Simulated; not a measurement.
Mn2+, 23 electrons, occupied as [Ar] 3d5. Method: Dirac Kohn-Sham, LDA (Slater exchange, Perdew-Wang correlation), spin-unpolarised, spherical densities, finite nucleus; open shells are shared between the two j in proportion to 2j + 1; Fermi nuclear charge, rms radius 3.7057 fm; computed with a radial shooting solver on a logarithmic mesh with Libxc functionals.

X-ray form factor f0, the Fourier transform of the density (f0(0) = 23):

sin(theta)/lambda (1/angstrom),f0 (electrons)
0.05,22.698
0.1,21.847
0.15,20.581
0.2,19.070
0.25,17.465
0.3,15.882
0.4,13.052
0.5,10.848
0.6,9.258
0.8,7.380
1,6.355
1.25,5.383
1.5,4.472
2,2.957

Timing: the run behind this needed 0.08 s (wall time) on one thread of Intel Xeon Platinum 8488C. The host was shared, so the time is rough.
